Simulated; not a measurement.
The plutonium ion Pu39+, 55 electrons, occupied as [Kr] 4d10 4f9 (the NIST ground configuration).

All-electron calculation, Dirac Kohn-Sham, relativistic LDA (MacDonald-Vosko exchange, VWN5 correlation), spin-unpolarised, spherical densities, finite nucleus; open shells fill j = l - 1/2 first; Fermi nuclear charge, rms radius 5.8948 fm. Program: a radial shooting solver on a logarithmic mesh with Libxc functionals.

Energy parts (eV):
total: -781990.01
kinetic: 967022.14
electron-nucleus: -1944916.78
Hartree: 205437.79
exchange-correlation: -9533.16

Orbitals (lengths in bohr, moments of r in powers of bohr):
\begin{tabular}{lrrrrrr}
orbital & occ. & eigenvalue (eV) & <r^2> & <r> & <r^4> & small-component weight \\ \hline
1s1/2 & 2 & -122380.0 & 0.0002491 & 0.01330 & 1.784e-07 & 1.33e-01 \\
2s1/2 & 2 & -24249.32 & 0.003650 & 0.05495 & 0.00002387 & 3.15e-02 \\
2p1/2 & 2 & -23488.59 & 0.002500 & 0.04435 & 0.00001353 & 3.16e-02 \\
2p3/2 & 4 & -19293.00 & 0.003658 & 0.05478 & 0.00002630 & 2.66e-02 \\
3s1/2 & 2 & -7230.111 & 0.02346 & 0.1427 & 0.0008349 & 1.09e-02 \\
3p1/2 & 2 & -6878.886 & 0.02098 & 0.1337 & 0.0007020 & 1.09e-02 \\
3p3/2 & 4 & -5898.608 & 0.02694 & 0.1522 & 0.001132 & 9.40e-03 \\
3d3/2 & 4 & -5339.032 & 0.02009 & 0.1309 & 0.0007067 & 9.29e-03 \\
3d5/2 & 6 & -5140.603 & 0.02167 & 0.1364 & 0.0008095 & 8.92e-03 \\
4s1/2 & 2 & -2837.167 & 0.1029 & 0.3019 & 0.01499 & 4.25e-03 \\
4p1/2 & 2 & -2676.530 & 0.1014 & 0.2984 & 0.01483 & 4.16e-03 \\
4p3/2 & 4 & -2396.674 & 0.1241 & 0.3308 & 0.02197 & 3.62e-03 \\
4d3/2 & 4 & -2140.606 & 0.1189 & 0.3218 & 0.02110 & 3.45e-03 \\
4d5/2 & 6 & -2086.736 & 0.1254 & 0.3309 & 0.02337 & 3.32e-03 \\
4f5/2 & 6 & -1757.250 & 0.1079 & 0.3070 & 0.01897 & 3.02e-03 \\
4f7/2 & 3 & -1741.695 & 0.1106 & 0.3110 & 0.01983 & 2.97e-03 \\
\end{tabular}

The highest occupied level is 4f7/2 at -1741.7 eV. The electron density at the nucleus is 7.098e+06 e/bohr^3.

Time and hardware: the run behind this took 0.11 s of wall time on one thread (processor not recorded).
